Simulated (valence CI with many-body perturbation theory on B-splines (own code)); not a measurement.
The numbers below are computed, except where a source is named.
# Fl LXXV: what the settings do

Level of theory: valence CI with perturbative core correlation (CI+MBPT): four valence electrons over a frozen Dirac-Fock core [Kr], a basis of 6 s, 6 p, 5 d, 5 f, 1 g functions for each j, with the one-electron correlation potential Σ1 (screened to all orders), the two-electron term Σ2, the three-electron term Σ3, Breit, model QED; selected single and double excitations, second order for the rest, scaled by the run's own slope (own B-spline code, finite nucleus).

No measured spectrum was set against this ion. As an estimate, large intervals hold to a few tenths of a per cent, small ones and those within an open d or f shell to about a per cent. The list stops below the first excitations out of the core. Only levels of the ground parity were solved; by the run's estimate the other parity begins above the list, which can be wrong where configurations are misplaced. The start configuration was taken from a lighter ion of the sequence.

The reference run has the lowest level (4d3/2^4) J=0 and an ionisation energy of 5884.31 eV. Its largest variational space holds 7059 state functions.

Levels are named by their leading jj configuration (3d3/2^4 stands for four electrons in 3d with j = 3/2), which in mixed levels can hold well under half, so a name can repeat and another be missing.

Changed runs:
A. correlating orbitals by l 3 3 3 3 1 → 4 4 3 0 0
B. shift of the energy in Σ1 (hartree) 0 → -50.7
C. size limit of the variational space 10000 → 6000; selection threshold (hartree) 2e-08 → 1e-06
D. box radius (bohr) 1.991 → 0.47 (bad on purpose)

Excitation energies of the reference run in cm⁻¹, and shifts in cm⁻¹:

| Level | Reference | A | B | C | D |
| --- | --- | --- | --- | --- | --- |
| (4d3/2^3 4d5/2) J=1 | 1342770 | -499 | -34659 | -1.8 |  |
| (4d3/2^3 4d5/2) J=4 | 1414590 | +48 | -34659 | -2.5 |  |
| (4d3/2^3 4d5/2) J=2 | 1439460 | +538 | -34745 | -3.3 |  |
| (4d3/2^3 4d5/2) J=3 | 1455090 | +527 | -34713 | -3.2 |  |
| Ionisation energy (eV) | 5884.31 | -0.18 | -2.72 | 0 | -42.33 |

A blank means that the level has no clear partner in that run.

Timing: 5 timed runs behind this needed 20 to 32 s of wall time each (median 31 s), on one thread of Arm Neoverse V2. The hosts were shared, so the times are rough.
